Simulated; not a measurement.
Trend from Sc3+ to Lr3+: ionisation energy by Delta-SCF between NIST ground configurations, and size. All-electron calculation, Dirac Kohn-Sham, BLYP, spin-unpolarised, spherical densities, point nucleus; open shells are shared between the two j in proportion to 2j + 1. Program: a radial shooting solver on a logarithmic mesh with Libxc functionals.

| species | configuration | configuration of the ion | IE (eV) | NIST (eV) | kind | r at 0.001 e/bohr^3 (bohr) |
|---|---|---|---|---|---|---|
| Sc3+ | [Ar] | [Ne] 3s2 3p5 | 73.739 | 73.489 | exp. | 2.74 |
| Lu3+ | [Xe] 4f14 | [Xe] 4f13 | 46.387 | 45.25 | semi-emp. | 3.07 |
| Lr3+ | [Rn] 5f14 | [Rn] 5f13 | 45.511 | 43.6 | semi-emp. | 3.25 |

Reference values: NIST Atomic Spectra Database (exp. = measured, semi-emp. = semi-empirical, theory = theoretical value adopted there). Spin polarisation and multiplet splitting are left out, so open shells lie too high by an amount that depends on their filling. Sharing an open shell by 2j + 1 raises it above the true ground level by a part of the spin-orbit splitting, which enters the differences from NIST.

Beside tabulated values, note that spin-unpolarised runs miss the spin-polarisation part of the exchange energy of open shells.

Time and hardware: 6 timed runs behind this took 0.05 to 0.21 s of wall time each (median 0.15 s), on one thread (processor not recorded).
